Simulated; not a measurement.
Program: an electronic-structure code.

The input (input.yaml):

```yaml
crystal:
  periodic: [false, false, false]
  atoms:
    - { symbol: B, position_ang: [0.186493, -0.179819, 0.015188] }
    - { symbol: F, position_ang: [-0.298926, 0.571307, 1.074473] }
    - { symbol: H, position_ang: [1.373105, -0.049302, -0.219804] }
    - { symbol: H, position_ang: [-0.583078, -0.280528, -0.934428] }
    - { symbol: O, position_ang: [0.074164, -1.662705, 0.742465] }
    - { symbol: C, position_ang: [-0.63704, -2.666835, 0.017605] }
    - { symbol: H, position_ang: [-0.0113, -2.917821, -0.852558] }
    - { symbol: H, position_ang: [-0.760499, -3.5586, 0.655417] }
    - { symbol: H, position_ang: [-1.60967, -2.281984, -0.34003] }
    - { symbol: H, position_ang: [-0.443449, -1.347911, 1.526672] }
basis:
  gaussian: { orbitals: "6-31G*" }
hamiltonian:
  xc: lda
neb:
  order_check: false
  images: 7
  f_tol: 0.03
  max_iterations: 8
  optimiser: lbfgs
  climbing: immediate
  final_atoms:
    - { symbol: B, position_ang: [0.19974182, -0.39890914, -0.25648885] }
    - { symbol: F, position_ang: [-0.48788339, -0.12648397, 1.74975722] }
    - { symbol: H, position_ang: [1.14931507, 0.3328729, -0.13603767] }
    - { symbol: H, position_ang: [-0.79374352, -0.12922652, -0.89389821] }
    - { symbol: O, position_ang: [0.41425677, -1.70571333, 0.12133736] }
    - { symbol: C, position_ang: [-0.6083088, -2.6628908, -0.09376155] }
    - { symbol: H, position_ang: [-0.13982093, -3.64607756, -0.27451769] }
    - { symbol: H, position_ang: [-1.26116452, -2.73373866, 0.79825077] }
    - { symbol: H, position_ang: [-1.23270772, -2.37962918, -0.96208608] }
    - { symbol: H, position_ang: [0.05011523, -0.92440175, 1.63244469] }
  initial_path: idpp
  relax_end_points: true
```

Launched with:

```bash
$ dft run input.yaml --threads 1 --pin off --max-ram 2048MiB --backend cpu --events-out ev --progress --plain --runs-dir out
```

Task: What happens when this is run?

Result: The input was rejected before any iteration.

```
Error: invalid value for `basis.gaussian`: such a run doesn't read neb.relax_end_points; remove what it names
```

Cost: the LDA/6-31G* path search behind this (10 atoms in its input) lasted 0.03 s of wall time on one thread of Intel Xeon Platinum 8259CL (Skylake/Cascade Lake). The host was shared, and the program was a development build.
